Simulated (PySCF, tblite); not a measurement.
Parent: `[cH:1]1[cH:2][cH:3][c:4]2[p:5][cH:6][o:7][c:8]2[cH:9]1`, C7H5OP.

Structures optimised with GFN2-xTB, isolated species. One conformer each, not checked by frequencies here.

```csv
coordinate of the parent,value
C1–C2,1.396 Å
C2–C3,1.376 Å
C3–C4,1.395 Å
C4–P5,1.789 Å
P5–C6,1.702 Å
C6–O7,1.344 Å
O7–C8,1.345 Å
C8–C9,1.391 Å
C1–C9,1.377 Å
C4–C8,1.407 Å
C2–C1–C9,121.1°
C1–C2–C3,120.9°
C2–C3–C4,119.2°
C3–C4–P5,130.7°
C3–C4–C8,119.3°
P5–C4–C8,110.0°
C4–P5–C6,86.9°
P5–C6–O7,118.0°
C6–O7–C8,110.6°
O7–C8–C9,124.1°
C4–C8–O7,114.5°
C4–C8–C9,121.4°
C1–C9–C8,118.1°
```

Question: How does the shared frame change in `[CH3:1][C:2](=[O:3])[c:4]1[o:5][c:6]2[cH:7][cH:8][cH:9][cH:10][c:11]2[p:12]1` with C1–C2–C4–O5 0°, C9H7O2P? Atoms pair as C1 = C8, C2 = C9, C3 = C10, C4 = C11, P5 = P12, C6 = C4, O7 = O5, C8 = C6, C9 = C7 (parent first).

Answer: 
```json
{"parent": "C1–C2", "relative": "C8–C9", "value in the relative": "1.397 Å", "change": "+0.001"}
{"parent": "C2–C3", "relative": "C9–C10", "value in the relative": "1.375 Å", "change": "-0.001"}
{"parent": "C3–C4", "relative": "C10–C11", "value in the relative": "1.397 Å", "change": "+0.002"}
{"parent": "C4–P5", "relative": "C11–P12", "value in the relative": "1.787 Å", "change": "-0.002"}
{"parent": "P5–C6", "relative": "P12–C4", "value in the relative": "1.724 Å", "change": "+0.022"}
{"parent": "C6–O7", "relative": "C4–O5", "value in the relative": "1.358 Å", "change": "+0.014"}
{"parent": "O7–C8", "relative": "O5–C6", "value in the relative": "1.342 Å", "change": "-0.003"}
{"parent": "C8–C9", "relative": "C6–C7", "value in the relative": "1.392 Å", "change": "+0.001"}
{"parent": "C1–C9", "relative": "C8–C7", "value in the relative": "1.377 Å", "change": "0.000"}
{"parent": "C4–C8", "relative": "C11–C6", "value in the relative": "1.409 Å", "change": "+0.002"}
{"parent": "C2–C1–C9", "relative": "C9–C8–C7", "value in the relative": "121.1°", "change": "0.0"}
{"parent": "C1–C2–C3", "relative": "C8–C9–C10", "value in the relative": "120.9°", "change": "0.0"}
{"parent": "C2–C3–C4", "relative": "C9–C10–C11", "value in the relative": "119.3°", "change": "+0.1"}
{"parent": "C3–C4–P5", "relative": "C10–C11–P12", "value in the relative": "130.3°", "change": "-0.4"}
{"parent": "C3–C4–C8", "relative": "C10–C11–C6", "value in the relative": "119.2°", "change": "-0.1"}
{"parent": "P5–C4–C8", "relative": "P12–C11–C6", "value in the relative": "110.5°", "change": "+0.5"}
{"parent": "C4–P5–C6", "relative": "C11–P12–C4", "value in the relative": "86.8°", "change": "-0.1"}
{"parent": "P5–C6–O7", "relative": "P12–C4–O5", "value in the relative": "117.3°", "change": "-0.7"}
{"parent": "C6–O7–C8", "relative": "C4–O5–C6", "value in the relative": "110.6°", "change": "0.0"}
{"parent": "O7–C8–C9", "relative": "O5–C6–C7", "value in the relative": "123.8°", "change": "-0.3"}
{"parent": "C4–C8–O7", "relative": "C11–C6–O5", "value in the relative": "114.8°", "change": "+0.3"}
{"parent": "C4–C8–C9", "relative": "C11–C6–C7", "value in the relative": "121.4°", "change": "0.0"}
{"parent": "C1–C9–C8", "relative": "C8–C7–C6", "value in the relative": "118.2°", "change": "+0.1"}
```

Of the parent's bonds, P5–C6 changes most (+0.022 Å). Bonds of the relative outside the shared frame: C1–C2 1.504, C2=O3 1.215, C2–C4 1.456 Å. Point group Cs → Cs.

Question: How does the shared frame change in `[F:1][c:2]1[o:3][c:4]2[cH:5][cH:6][cH:7][cH:8][c:9]2[p:10]1`, C7H4FOP? Atoms pair as C1 = C6, C2 = C7, C3 = C8, C4 = C9, P5 = P10, C6 = C2, O7 = O3, C8 = C4, C9 = C5 (parent first).

Answer: 
| parent | relative | value in the relative | change |
| --- | --- | --- | --- |
| C1–C2 | C6–C7 | 1.395 Å | -0.001 |
| C2–C3 | C7–C8 | 1.377 Å | +0.001 |
| C3–C4 | C8–C9 | 1.395 Å | 0.000 |
| C4–P5 | C9–P10 | 1.791 Å | +0.002 |
| P5–C6 | P10–C2 | 1.706 Å | +0.004 |
| C6–O7 | C2–O3 | 1.338 Å | -0.006 |
| O7–C8 | O3–C4 | 1.352 Å | +0.007 |
| C8–C9 | C4–C5 | 1.388 Å | -0.003 |
| C1–C9 | C6–C5 | 1.379 Å | +0.002 |
| C4–C8 | C9–C4 | 1.406 Å | -0.001 |
| C2–C1–C9 | C7–C6–C5 | 121.0° | -0.1 |
| C1–C2–C3 | C6–C7–C8 | 121.0° | +0.1 |
| C2–C3–C4 | C7–C8–C9 | 119.2° | 0.0 |
| C3–C4–P5 | C8–C9–P10 | 130.0° | -0.7 |
| C3–C4–C8 | C8–C9–C4 | 119.1° | -0.2 |
| P5–C4–C8 | P10–C9–C4 | 110.9° | +0.9 |
| C4–P5–C6 | C9–P10–C2 | 85.6° | -1.3 |
| P5–C6–O7 | P10–C2–O3 | 119.8° | +1.8 |
| C6–O7–C8 | C2–O3–C4 | 109.4° | -1.2 |
| O7–C8–C9 | O3–C4–C5 | 123.9° | -0.2 |
| C4–C8–O7 | C9–C4–O3 | 114.4° | -0.1 |
| C4–C8–C9 | C9–C4–C5 | 121.7° | +0.3 |
| C1–C9–C8 | C6–C5–C4 | 118.0° | -0.1 |

Of the parent's bonds, C6–O7 and O7–C8 change most and about equally (-0.006 to +0.007 Å). Bonds of the relative outside the shared frame: F1–C2 1.329 Å. Point group Cs → Cs.

Question: How does the shared frame change in `[CH3:1][CH2:2][c:3]1[o:4][c:5]2[cH:6][cH:7][cH:8][cH:9][c:10]2[p:11]1` with C1–C2–C3–O4 176°, C9H9OP? Atoms pair as C1 = C7, C2 = C8, C3 = C9, C4 = C10, P5 = P11, C6 = C3, O7 = O4, C8 = C5, C9 = C6 (parent first).

Answer: 
```tsv
parent	relative	value in the relative	change
C1–C2	C7–C8	1.395 Å	-0.001
C2–C3	C8–C9	1.377 Å	+0.001
C3–C4	C9–C10	1.395 Å	0.000
C4–P5	C10–P11	1.788 Å	-0.001
P5–C6	P11–C3	1.713 Å	+0.011
C6–O7	C3–O4	1.352 Å	+0.008
O7–C8	O4–C5	1.346 Å	+0.001
C8–C9	C5–C6	1.389 Å	-0.002
C1–C9	C7–C6	1.378 Å	+0.001
C4–C8	C10–C5	1.406 Å	-0.001
C2–C1–C9	C8–C7–C6	121.0°	-0.1
C1–C2–C3	C7–C8–C9	121.0°	+0.1
C2–C3–C4	C8–C9–C10	119.1°	-0.1
C3–C4–P5	C9–C10–P11	130.7°	0.0
C3–C4–C8	C9–C10–C5	119.2°	-0.1
P5–C4–C8	P11–C10–C5	110.1°	+0.1
C4–P5–C6	C10–P11–C3	87.4°	+0.5
P5–C6–O7	P11–C3–O4	116.8°	-1.2
C6–O7–C8	C3–O4–C5	111.3°	+0.7
O7–C8–C9	O4–C5–C6	124.0°	-0.1
C4–C8–O7	C10–C5–O4	114.5°	0.0
C4–C8–C9	C10–C5–C6	121.6°	+0.2
C1–C9–C8	C7–C6–C5	118.1°	0.0
```

Of the parent's bonds, P5–C6 changes most (+0.011 Å). Bonds of the relative outside the shared frame: C1–C2 1.520, C2–C3 1.493 Å.

Question: How does the shared frame change in `[O:1]=[CH:2][c:3]1[o:4][c:5]2[cH:6][cH:7][cH:8][cH:9][c:10]2[p:11]1` with O1–C2–C3–O4 180°, C8H5O2P? Atoms pair as C1 = C7, C2 = C8, C3 = C9, C4 = C10, P5 = P11, C6 = C3, O7 = O4, C8 = C5, C9 = C6 (parent first).

Answer: 
```
  parent    relative  value in the relative  change
   C1–C2       C7–C8                1.398 Å  +0.002
   C2–C3       C8–C9                1.375 Å  -0.001
   C3–C4      C9–C10                1.398 Å  +0.003
   C4–P5     C10–P11                1.784 Å  -0.005
   P5–C6      P11–C3                1.729 Å  +0.027
   C6–O7       C3–O4                1.359 Å  +0.015
   O7–C8       O4–C5                1.340 Å  -0.005
   C8–C9       C5–C6                1.392 Å  +0.001
   C1–C9       C7–C6                1.377 Å   0.000
   C4–C8      C10–C5                1.410 Å  +0.003
C2–C1–C9    C8–C7–C6                 121.2°    +0.1
C1–C2–C3    C7–C8–C9                 120.9°     0.0
C2–C3–C4   C8–C9–C10                 119.2°     0.0
C3–C4–P5  C9–C10–P11                 130.2°    -0.5
C3–C4–C8   C9–C10–C5                 119.3°     0.0
P5–C4–C8  P11–C10–C5                 110.6°    +0.6
C4–P5–C6  C10–P11–C3                  86.8°    -0.1
P5–C6–O7   P11–C3–O4                 117.0°    -1.0
C6–O7–C8    C3–O4–C5                 110.7°    +0.1
O7–C8–C9    O4–C5–C6                 123.8°    -0.3
C4–C8–O7   C10–C5–O4                 114.9°    +0.4
C4–C8–C9   C10–C5–C6                 121.3°    -0.1
C1–C9–C8    C7–C6–C5                 118.2°    +0.1
```

Of the parent's bonds, P5–C6 changes most (+0.027 Å). Bonds of the relative outside the shared frame: O1=C2 1.210, C2–C3 1.441 Å. Point group Cs → Cs.

Question: How does the shared frame change in `[CH:1]#[C:2][c:3]1[o:4][c:5]2[cH:6][cH:7][cH:8][cH:9][c:10]2[p:11]1`, C9H5OP? Atoms pair as C1 = C7, C2 = C8, C3 = C9, C4 = C10, P5 = P11, C6 = C3, O7 = O4, C8 = C5, C9 = C6 (parent first).

Answer: 
```
  parent    relative  value in the relative  change
   C1–C2       C7–C8                1.396 Å   0.000
   C2–C3       C8–C9                1.376 Å   0.000
   C3–C4      C9–C10                1.396 Å  +0.001
   C4–P5     C10–P11                1.786 Å  -0.003
   P5–C6      P11–C3                1.725 Å  +0.023
   C6–O7       C3–O4                1.355 Å  +0.011
   O7–C8       O4–C5                1.342 Å  -0.003
   C8–C9       C5–C6                1.390 Å  -0.001
   C1–C9       C7–C6                1.378 Å  +0.001
   C4–C8      C10–C5                1.408 Å  +0.001
C2–C1–C9    C8–C7–C6                 121.1°     0.0
C1–C2–C3    C7–C8–C9                 120.9°     0.0
C2–C3–C4   C8–C9–C10                 119.2°     0.0
C3–C4–P5  C9–C10–P11                 130.4°    -0.3
C3–C4–C8   C9–C10–C5                 119.3°     0.0
P5–C4–C8  P11–C10–C5                 110.4°    +0.4
C4–P5–C6  C10–P11–C3                  86.9°     0.0
P5–C6–O7   P11–C3–O4                 117.0°    -1.0
C6–O7–C8    C3–O4–C5                 110.9°    +0.3
O7–C8–C9    O4–C5–C6                 123.8°    -0.3
C4–C8–O7   C10–C5–O4                 114.8°    +0.3
C4–C8–C9   C10–C5–C6                 121.4°     0.0
C1–C9–C8    C7–C6–C5                 118.2°    +0.1
```

Of the parent's bonds, P5–C6 changes most (+0.023 Å). Bonds of the relative outside the shared frame: C1≡C2 1.203, C2–C3 1.401 Å. Point group Cs → Cs.

All values are computed, not measured.

Timing: 3 of the runs behind this (inputs of 14 to 19 atoms) took 0.29 to 25 s of wall time each, on one thread of Arm Neoverse V1 or Arm Neoverse V2 (where recorded). Some hosts were shared with other jobs, which can slow a run.
